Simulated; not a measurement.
Series: mixed sandwiches, spin qubits among them. Gas-phase values, no solvent. Each species was relaxed from one start; no search for lower structures was made at this level. Multiplicities of some members were assumed. In the def2 sets, heavy atoms carry core potentials.

A: CpSc(cot)
B: CpCr(C7H7)
C: [CpFe(C6H6)]+
D: CpFe(C6H6)
E: CpTi(C7H7) (troticene)
F: CpCo(C4H4)

Task: Put the candidates in order of mean distance from the central atom to its bonded neighbours, lowest first, for r2SCAN-D4/def2-TZVP // r2SCAN-D4/def2-SVP.

Result: F (2.005 Å), C (2.067 Å), D (2.128 Å), B (2.156 Å), E (2.249 Å), A (2.402 Å)
